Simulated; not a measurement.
Cu(NCMe)(N(SiH3)2) (C2H9CuN2Si2). Total charge 0; singlet. Geometry r2SCAN-D4/def2-SVP.

```xyz
16

Cu   -0.0073   -0.0204   -0.0334
N    -0.1992   -1.0006   -1.5320
C    -0.3218   -1.6347   -2.5013
C    -0.4735   -2.4220   -3.7043
H    -0.1051   -1.8615   -4.5775
H    -1.5345   -2.6687   -3.8638
H     0.0977   -3.3592   -3.6183
N     0.1901    0.9753    1.4865
Si   -1.1474    1.9510    1.9655
Si    1.6961    0.8481    2.3147
H    -1.6996    1.5929    3.3184
H    -2.2756    1.7967    0.9861
H    -0.8274    3.4197    2.0272
H     2.4264    2.1577    2.4369
H     2.6112   -0.0888    1.5793
H     1.5699    0.3147    3.7158
```

Estimate the orbital energies around the gap (eV) with PBE-D4/def2-TZVP, r2SCAN-D4/def2-TZVP, PBE0-D4/def2-SVP, PBE0-D4/def2-TZVP, ωB97M-V/def2-TZVP.


```json
{"orbital": "HOMO−9", "PBE-D4/def2-TZVP": "-8.13", "r2SCAN-D4/def2-TZVP": "-8.45", "PBE0-D4/def2-SVP": "-9.42", "PBE0-D4/def2-TZVP": "-9.48", "ωB97M-V/def2-TZVP": "-11.94"}
{"orbital": "HOMO−8", "PBE-D4/def2-TZVP": "-7.21", "r2SCAN-D4/def2-TZVP": "-7.53", "PBE0-D4/def2-SVP": "-8.38", "PBE0-D4/def2-TZVP": "-8.43", "ωB97M-V/def2-TZVP": "-10.79"}
{"orbital": "HOMO−7", "PBE-D4/def2-TZVP": "-7.19", "r2SCAN-D4/def2-TZVP": "-7.51", "PBE0-D4/def2-SVP": "-8.37", "PBE0-D4/def2-TZVP": "-8.41", "ωB97M-V/def2-TZVP": "-10.71"}
{"orbital": "HOMO−6", "PBE-D4/def2-TZVP": "-7.06", "r2SCAN-D4/def2-TZVP": "-7.28", "PBE0-D4/def2-SVP": "-8.25", "PBE0-D4/def2-TZVP": "-8.38", "ωB97M-V/def2-TZVP": "-10.66"}
{"orbital": "HOMO−5", "PBE-D4/def2-TZVP": "-6.61", "r2SCAN-D4/def2-TZVP": "-6.75", "PBE0-D4/def2-SVP": "-8.03", "PBE0-D4/def2-TZVP": "-8.21", "ωB97M-V/def2-TZVP": "-10.66"}
{"orbital": "HOMO−4", "PBE-D4/def2-TZVP": "-6.16", "r2SCAN-D4/def2-TZVP": "-6.27", "PBE0-D4/def2-SVP": "-7.81", "PBE0-D4/def2-TZVP": "-8.07", "ωB97M-V/def2-TZVP": "-10.57"}
{"orbital": "HOMO−3", "PBE-D4/def2-TZVP": "-6.14", "r2SCAN-D4/def2-TZVP": "-6.25", "PBE0-D4/def2-SVP": "-7.79", "PBE0-D4/def2-TZVP": "-8.03", "ωB97M-V/def2-TZVP": "-10.52"}
{"orbital": "HOMO−2", "PBE-D4/def2-TZVP": "-6.12", "r2SCAN-D4/def2-TZVP": "-6.19", "PBE0-D4/def2-SVP": "-7.58", "PBE0-D4/def2-TZVP": "-7.74", "ωB97M-V/def2-TZVP": "-10.16"}
{"orbital": "HOMO−1", "PBE-D4/def2-TZVP": "-5.45", "r2SCAN-D4/def2-TZVP": "-5.50", "PBE0-D4/def2-SVP": "-6.42", "PBE0-D4/def2-TZVP": "-6.58", "ωB97M-V/def2-TZVP": "-8.88"}
{"orbital": "HOMO", "PBE-D4/def2-TZVP": "-4.78", "r2SCAN-D4/def2-TZVP": "-4.93", "PBE0-D4/def2-SVP": "-5.70", "PBE0-D4/def2-TZVP": "-5.88", "ωB97M-V/def2-TZVP": "-8.09"}
{"orbital": "LUMO", "PBE-D4/def2-TZVP": "-1.98", "r2SCAN-D4/def2-TZVP": "-1.77", "PBE0-D4/def2-SVP": "-0.91", "PBE0-D4/def2-TZVP": "-1.06", "ωB97M-V/def2-TZVP": "0.89"}
{"orbital": "LUMO+1", "PBE-D4/def2-TZVP": "-1.91", "r2SCAN-D4/def2-TZVP": "-1.71", "PBE0-D4/def2-SVP": "-0.88", "PBE0-D4/def2-TZVP": "-1.00", "ωB97M-V/def2-TZVP": "1.03"}
{"orbital": "LUMO+2", "PBE-D4/def2-TZVP": "-0.95", "r2SCAN-D4/def2-TZVP": "-0.44", "PBE0-D4/def2-SVP": "0.09", "PBE0-D4/def2-TZVP": "-0.26", "ωB97M-V/def2-TZVP": "1.11"}
{"orbital": "LUMO+3", "PBE-D4/def2-TZVP": "-0.32", "r2SCAN-D4/def2-TZVP": "0.28", "PBE0-D4/def2-SVP": "1.04", "PBE0-D4/def2-TZVP": "0.58", "ωB97M-V/def2-TZVP": "1.99"}
{"orbital": "LUMO+4", "PBE-D4/def2-TZVP": "0.69", "r2SCAN-D4/def2-TZVP": "1.28", "PBE0-D4/def2-SVP": "2.18", "PBE0-D4/def2-TZVP": "1.49", "ωB97M-V/def2-TZVP": "2.85"}
{"orbital": "LUMO+5", "PBE-D4/def2-TZVP": "0.91", "r2SCAN-D4/def2-TZVP": "1.37", "PBE0-D4/def2-SVP": "2.44", "PBE0-D4/def2-TZVP": "1.83", "ωB97M-V/def2-TZVP": "3.37"}
```

Wall-clock times with 16 atoms in the input: PBE0-D4/def2-SVP single point, 3.7 s; PBE-D4/def2-TZVP single point, 4.9 s; PBE0-D4/def2-TZVP single point, 11 s; r2SCAN-D4/def2-TZVP single point, 11 s; wB97M-V/def2-TZVP single point, 25 s. They ran on 4 threads of Arm Neoverse V2. Launch command: `dft run in.yaml --threads 4 --pin off --events-out ev --progress --plain --max-ram 4787MiB`. This isn't a like-for-like benchmark. The hosts were shared, so the times are rough. The program was a development build.
